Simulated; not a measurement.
C6H15Ge, doublet, geometry from GFN2-xTB. Base run: B3LYP/STO-3G.

The program was given this input:
Input:
```yaml
crystal:
  periodic: [false, false, false]
  atoms:
    - {symbol: C, position_ang: [-1.57145872, -2.22150581, 0.50969305]}
    - {symbol: C, position_ang: [-0.91245259, -1.81003440, -0.79572773]}
    - {symbol: Ge, position_ang: [0.12284013, -0.04244397, -0.62153642]}
    - {symbol: C, position_ang: [-1.27114751, 1.29773669, 0.07701204]}
    - {symbol: C, position_ang: [-0.71820881, 2.68061609, 0.36771047]}
    - {symbol: C, position_ang: [1.39590716, -0.35918176, 0.96575665]}
    - {symbol: C, position_ang: [2.63117550, 0.52419284, 0.98083164]}
    - {symbol: H, position_ang: [-2.06971566, -3.18549676, 0.39762252]}
    - {symbol: H, position_ang: [-0.83442010, -2.31321421, 1.30514925]}
    - {symbol: H, position_ang: [-2.31784538, -1.49110771, 0.81428645]}
    - {symbol: H, position_ang: [-0.21367059, -2.58178824, -1.12011506]}
    - {symbol: H, position_ang: [-1.66357524, -1.70263136, -1.57837238]}
    - {symbol: H, position_ang: [-2.08559551, 1.36184177, -0.64482459]}
    - {symbol: H, position_ang: [-1.66887252, 0.85558435, 0.99195532]}
    - {symbol: H, position_ang: [0.07903594, 2.62772987, 1.10646475]}
    - {symbol: H, position_ang: [-1.49685001, 3.33713303, 0.75788393]}
    - {symbol: H, position_ang: [-0.31609015, 3.13257028, -0.53717094]}
    - {symbol: H, position_ang: [0.80258919, -0.18947991, 1.86580780]}
    - {symbol: H, position_ang: [1.69259015, -1.40829896, 0.94840887]}
    - {symbol: H, position_ang: [2.35619036, 1.57694453, 0.98932034]}
    - {symbol: H, position_ang: [3.24136662, 0.34191919, 0.09825833]}
    - {symbol: H, position_ang: [3.24108864, 0.32555962, 1.86283402]}
basis:
  gaussian:
    orbitals: STO-3G
hamiltonian:
  xc: b3lyp
magnetization: {spin_polarized: true, initial_magnetization: 1}
```

The bond that is stretched is that between atoms 14 and 4. A test that says stable can miss a lower solution.

Each row names what was changed in the base input (with any setting that the change needs).

```json
[
 {"change": "base", "ΔE vs base (kcal/mol)": "0.000", "<S^2>": "0.750", "stability test says": "minimum"},
 {"change": "spin_polarized = on; lower_state_search = off", "ΔE vs base (kcal/mol)": "0.000", "<S^2>": "0.750", "stability test says": "undecided (no full test)"},
 {"change": "spin_polarized = on; lower_state_search = standard", "ΔE vs base (kcal/mol)": "0.000", "<S^2>": "0.750", "stability test says": "minimum"},
 {"change": "bond × 1.25", "ΔE vs base (kcal/mol)": "19.91", "<S^2>": "0.751", "stability test says": "minimum"},
 {"change": "spin_polarized = on; lower_state_search = off; bond × 1.25", "ΔE vs base (kcal/mol)": "19.91", "<S^2>": "0.751", "stability test says": "undecided (no full test)"},
 {"change": "spin_polarized = on; lower_state_search = standard; bond × 1.25", "ΔE vs base (kcal/mol)": "19.91", "<S^2>": "0.751", "stability test says": "minimum"},
 {"change": "bond × 1.5", "ΔE vs base (kcal/mol)": "56.89", "<S^2>": "0.754", "stability test says": "minimum"},
 {"change": "spin_polarized = on; lower_state_search = off; bond × 1.5", "ΔE vs base (kcal/mol)": "56.89", "<S^2>": "0.754", "stability test says": "undecided (no full test)"},
 {"change": "spin_polarized = on; lower_state_search = standard; bond × 1.5", "ΔE vs base (kcal/mol)": "56.89", "<S^2>": "0.754", "stability test says": "minimum"},
 {"change": "bond × 1.8", "ΔE vs base (kcal/mol)": "95.7", "<S^2>": "0.926", "stability test says": "minimum"},
 {"change": "spin_polarized = on; lower_state_search = off; bond × 1.8", "ΔE vs base (kcal/mol)": "95.7", "<S^2>": "0.926", "stability test says": "undecided (no full test)"},
 {"change": "spin_polarized = on; lower_state_search = standard; bond × 1.8", "ΔE vs base (kcal/mol)": "95.7", "<S^2>": "0.926", "stability test says": "minimum"},
 {"change": "bond × 2.2", "ΔE vs base (kcal/mol)": "117.3", "<S^2>": "1.193", "stability test says": "minimum"},
 {"change": "spin_polarized = on; lower_state_search = off; bond × 2.2", "ΔE vs base (kcal/mol)": "117.3", "<S^2>": "1.193", "stability test says": "undecided (no full test)"},
 {"change": "spin_polarized = on; lower_state_search = standard; bond × 2.2", "ΔE vs base (kcal/mol)": "117.3", "<S^2>": "1.193", "stability test says": "minimum"},
 {"change": "bond × 3.0", "ΔE vs base (kcal/mol)": "123.7", "<S^2>": "1.249", "stability test says": "minimum"},
 {"change": "spin_polarized = on; lower_state_search = off; bond × 3.0", "ΔE vs base (kcal/mol)": "123.7", "<S^2>": "1.249", "stability test says": "undecided (no full test)"},
 {"change": "spin_polarized = on; lower_state_search = standard; bond × 3.0", "ΔE vs base (kcal/mol)": "123.7", "<S^2>": "1.249", "stability test says": "minimum"}
]
```

On stretching, the SCF can end on different states; <S^2> shows the spin contamination of each.
